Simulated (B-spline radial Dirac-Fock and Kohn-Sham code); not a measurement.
## Compton profile of Es³⁴⁺

System: Es³⁴⁺, [Kr] 4d10 4f14 5s2 5p3.

Method: the impulse approximation on Dirac-Fock densities. Computed with a radial B-spline solver. pz is in atomic units of momentum; subshell profiles are per electron, for a selection of subshells; open shells are spread over both j values by their weights.

```
  pz   J total   J 2s1/2   J 5s1/2   J 5p1/2   J 5p3/2
   0     3.069    0.0238     0.175     0.115     0.124
0.29     3.062    0.0238     0.172     0.115     0.124
0.41     3.056    0.0238     0.170     0.115     0.124
0.59     3.042    0.0238     0.164     0.115     0.124
0.83     3.016    0.0238     0.154     0.114     0.123
 1.2     2.961    0.0237     0.134     0.113     0.121
 1.7     2.861    0.0236     0.103     0.108     0.114
 2.4     2.689    0.0235    0.0638    0.0933    0.0941
 3.4     2.433    0.0232    0.0318    0.0617    0.0559
 4.9     2.118    0.0225    0.0247    0.0230    0.0195
 6.9     1.735    0.0212    0.0172    0.0124    0.0145
 9.9     1.157    0.0189   0.00423   0.00812   0.00622
  14    0.6689    0.0150   0.00320   0.00166   0.00174
  20    0.3438   0.00957  0.000692   0.00122   0.00110
  29    0.1526   0.00391  0.000341  0.000262  0.000161
  41   0.06498   0.00107  0.000126  7.97e-05  0.000116
  58   0.02551  0.000557  1.54e-05  6.10e-05  5.39e-05
  82  0.009945  0.000501  1.04e-05  2.24e-05  1.19e-05
```

J(0) = 3.069. The 5s1/2 subshell gives the largest part, 11 %.

Mean momentum ⟨p⟩ by subshell (a.u.): 1s1/2 129, 2s1/2 45.8, 2p1/2 59.0, 2p3/2 45.1, 3s1/2 22.4, 3p1/2 26.6, 3p3/2 22.5, 3d3/2 27.0, 3d5/2 25.8, 4s1/2 12.2, 4p1/2 13.7, 4p3/2 12.1, 4d3/2 13.6, 4d5/2 13.2, 4f5/2 14.7, 4f7/2 14.4, 5s1/2 7.12, 5p1/2 7.76, 5p3/2 7.12.
